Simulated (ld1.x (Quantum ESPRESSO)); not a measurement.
**Debugging a pseudopotential input (Np (Z = 93), ld1.x (Quantum ESPRESSO) 7.5)**

Command:

```bash
ld1.x < Np.in > Np.out
```

Input:

```
&input
   title='Np', zed=93., rel=3, dft='PBE', iswitch=3,
   config='[Rn] 5f4 6d1.5 7s1.5 7p0',
   nld=4, rlderiv=5.20, eminld=-6.0, emaxld=5.0, deld=0.02
 /
 &inputp
   pseudotype=3, tm=.true., lloc=-2, rcloc=1.00,
   nlcc=.false.,
   file_pseudopw='Np.UPF', file_wfcaegen='ae.wfc', file_wfcncgen='nc.wfc', file_beta='beta', file_chi='chi', file_wfcusgen='us.wfc'
 /
8
6S  1  0   2.00   0.00  2.05  2.25  0.0
7S  2  0   1.50   0.00  2.05  2.25  0.0
6P  2  1   6.00   0.00  2.30  3.10  0.0
7P  3  1   0.00   0.00  2.30  3.10  0.0
6D  3  2   1.50   0.00  3.55  4.80  0.0
6D  3  2   0.00   3.75  3.55  4.80  0.0
5F  4  3   4.00   0.00  0.95  1.10  0.0
5F  4  3   0.00   1.75  0.95  1.10  0.0
 &test
   configts(1)='5f4 6s2 6p6 6d1.5 7s1.5 7p0'
 /
```

This is an input that runs to its end, with one change: rel changed from 1 to 3. The unchanged file is no sound one. An occupied level of the Bessel-basis test differs from the generator's by 0.03 Ry, so cutoffs and ghosts were not judged. Its overlap operator is not positive definite in a basis up to 400 Ry (lowest eigenvalue s -0.12, p -0.88), so the file is unfit for use: the generalised eigenproblem breaks down once the basis is large enough, and its test numbers describe a broken file. The potential misses its own reference levels by up to 2.7 eV, so it is not fit for use.

How does the run end?

The program refuses the input: "ld1_readin: wrong rel".

```
Program LD1 v.7.5

 %%%%%%%%%%%%%%%%%%%%%%%%%%%%%%%%%%%%%%%%%%%%%%%%%%%%%%%%%%%%%%%%%%%%%%%%%%%%%%
     Error in routine ld1_readin (1):
     wrong rel
 %%%%%%%%%%%%%%%%%%%%%%%%%%%%%%%%%%%%%%%%%%%%%%%%%%%%%%%%%%%%%%%%%%%%%%%%%%%%%%

     stopping ...
```
